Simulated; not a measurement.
These are the eigenvalues of the occupied orbitals of an atom or ion with whole-number occupations (eV). All-electron calculation, Dirac Kohn-Sham, PBE, spin-unpolarised, spherical densities, finite nucleus; Fermi nuclear charge, rms radius of each element as measured or else 0.836 A^(1/3) + 0.57 fm. Program: a radial shooting solver on a logarithmic mesh with Libxc functionals.

| orbital | eigenvalue |
|---|---|
| 1s1/2 | -177816.8 |
| 2s1/2 | -35671.74 |
| 2p1/2 | -34717.97 |
| 2p3/2 | -25422.09 |
| 3s1/2 | -9502.232 |
| 3p1/2 | -9037.711 |
| 3p3/2 | -6804.725 |
| 3d3/2 | -6073.998 |
| 3d5/2 | -5679.205 |
| 4s1/2 | -2690.242 |
| 4p1/2 | -2464.834 |
| 4p3/2 | -1835.944 |
| 4d3/2 | -1483.652 |
| 4d5/2 | -1379.109 |
| 4f5/2 | -915.9412 |
| 4f7/2 | -885.5506 |
| 5s1/2 | -699.0842 |
| 5p1/2 | -600.0736 |
| 5p3/2 | -424.4646 |
| 5d3/2 | -279.9346 |
| 5d5/2 | -254.6880 |
| 6s1/2 | -145.9878 |
| 6p1/2 | -111.9641 |
| 5f5/2 | -87.0633 |
| 5f7/2 | -82.1348 |
| 6p3/2 | -77.8217 |
| 6d3/2 | -39.1831 |
| 7s1/2 | -35.8577 |
| 7p1/2 | -27.5542 |

Which element is it, and in what charge state? The configuration may be excited.

Answer. Z = 109, meitnerium, charge +3: Mt3+ in [Rn] 5f14 6d(3/2: 4, 5/2: 0) 7s1 7p(1/2: 1, 3/2: 0). The list shows which subshells hold electrons but not how many an open one holds; the 1s level, -6534.6 hartree, gives Z - s = 114.3 by -(Z - s)^2/2, which with screening and relativity narrows Z to a few neighbours, and the depths of the outer levels then fix element, charge and occupations together.

The run behind this needed 0.25 s of wall time on one thread (processor not recorded).
